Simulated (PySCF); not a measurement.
Computed with PBE0 in PySCF with Ac Stuttgart RSC 1997 with ECP60, O def2-TZVP, H def2-TZVP; scalar-relativistic core potentials, no spin–orbit coupling; density-fitted integrals. Open shells, if any, are unrestricted.

Question: What shape and geometry does isolated singlet HAcO take (every ligand bound to Ac)?

Answer: Formally Ac is in oxidation state +3, with 0 electrons left for the f, d and s shells; the Mulliken f population is 0.37. The lowest minimum found is a singlet of Cs symmetry with Ac–H 2.231 Å, Ac–O 1.941 Å; H–Ac–O 108.9°. Its harmonic wavenumbers are 345 (a'), 774 (a'), 1267 (a') cm⁻¹ and its dipole moment is 7.59 D.

This need not be the most stable arrangement of these atoms. No spin–orbit coupling is included, which matters more the heavier the element.

The PySCF run behind this (3 atoms in its input) needed 48 s of wall time on 4 threads (processor not recorded).
